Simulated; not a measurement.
Results of a calculation; reference values are marked as such.
Q: The rutherfordium ion Rf4+, configuration [Rn] 5f14. Code: a radial shooting solver on a logarithmic mesh with Libxc functionals. Model: Dirac Kohn-Sham, PBE, spin-unpolarised, spherical densities, point nucleus.

Spin-orbit splittings of the eigenvalues, e(l+1/2) - e(l-1/2), with zeta = 2 splitting/(2l+1) and mean radii in bohr:

shell  occ.  splitting (eV)  zeta (eV)  <r> j=l-1/2  <r> j=l+1/2
2p        6            7211       4807      0.03659      0.04864
3p        6            1714       1143       0.1129       0.1344
3d       10           317.4      126.9       0.1151       0.1211
4p        6           473.5      315.7       0.2574       0.2977
4d       10           81.65      32.66       0.2904       0.3016
4f       14           23.20      6.628       0.2826       0.2880
5p        6           126.8      84.55       0.5390       0.6224
5d       10           18.45      7.380       0.6733       0.7009
5f       14           3.011     0.8603       0.9196       0.9465
6p        6               ?          ?        1.247        1.492

Estimate the 6p splitting.

A: 21.23 eV (zeta = 14.15 eV).

The run behind this took 0.24 s of wall time on one thread (processor not recorded).
